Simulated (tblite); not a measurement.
C₈H₁₂O.
Numbering: `[CH2:1]=[C:2]([O:3][CH3:4])[C@@H:5]1[CH:6]=[C:7]([CH3:8])[CH2:9]1` (hydrogens: H10, H11 on C1; H12, H13, H14 on C4; H15 on C5; H16 on C6; H17, H18, H19 on C8; H20, H21 on C9)

A start from a force field or distance geometry was refined with GFN2-xTB geometry optimisation, gas phase in tblite. Values at the start:

```
 coordinate    start
      C1=C2  1.316 Å
     C1–H11  1.085 Å
      C2–O3  1.380 Å
      C2–C5  1.509 Å
      O3–C4  1.419 Å
     C4–H12  1.098 Å
      C5–C6  1.442 Å
      C5–C9  1.502 Å
     C5–H15  1.103 Å
      C6=C7  1.325 Å
     C6–H16  1.091 Å
      C7–C8  1.518 Å
      C7–C9  1.465 Å
     C8–H17  1.108 Å
     C9–H20  1.126 Å
     C9–H21  1.097 Å
   C1–C2–O3   123.7°
   C1–C2–C5   118.6°
   C2–C5–C9   106.9°
   O3–C2–C5   117.7°
   C5–C6–C7    92.2°
   C6–C5–C9    88.5°
   C6–C7–C8   131.8°
   C8–C7–C9   133.4°
C1–C2–O3–C4     -11°
C1–C2–C5–C6     -23°
C2–C5–C6–C7    -108°
C2–C5–C9–C7     117°
```

Task: How do these coordinates change at the GFN2-xTB level?

Result: 
```csv
coordinate,GFN2-xTB (Å or °),change
C5–C6,1.508,+0.066
C5–C9,1.562,+0.060
C7–C9,1.509,+0.044
C9–H20,1.088,-0.038
C7–C8,1.482,-0.036
C8–H17,1.087,-0.021
C6–H16,1.074,-0.017
O3–C4,1.405,-0.014
C2–O3,1.366,-0.014
C1=C2,1.328,+0.012
C1–H11,1.074,-0.011
C5–H15,1.092,-0.011
C4–H12,1.089,-0.009
C2–C5,1.500,-0.009
C9–H21,1.089,-0.008
C6=C7,1.332,+0.007
C2–C5–C9,116.2,+9.3
O3–C2–C5,110.6,-7.1
C1–C2–C5,123.0,+4.4
C6–C7–C8,136.0,+4.2
C8–C7–C9,129.9,-3.5
C6–C5–C9,85.4,-3.1
C1–C2–O3,126.3,+2.6
C5–C6–C7,94.6,+2.4
C1–C2–C5–C6,29,+52
C1–C2–O3–C4,1,+12
C2–C5–C6–C7,-118,-10
C2–C5–C9–C7,119,+2
```

The energy falls by 0.616 eV over 137 L-BFGS steps, the largest force on an atom goes from 3.57 to 0.010 eV/Å, and the atoms move by 0.759 Å rms after alignment. The bond that changes most is C5–C6 (allylic carbon to alkene CH carbon), which lengthens by 0.066 Å. Bonds longer at the end by more than 0.005 Å: 5 of 21; shorter: 14. Among the dihedrals that turn most is C9–C7–C8–H19, from -116° to -58°. Rotational constants go from 4134, 905.5, 838.0 to 4971, 808.6, 773.7 MHz.

Time: 1.0 s. Hardware: one thread, Arm Neoverse V1 (aarch64), shared host with 32 logical CPUs at a one-minute load of 9.8.

Its GFN2-xTB frequencies are all real (lowest 26 cm⁻¹). The numbers are those of one conformer.

These are computed values.
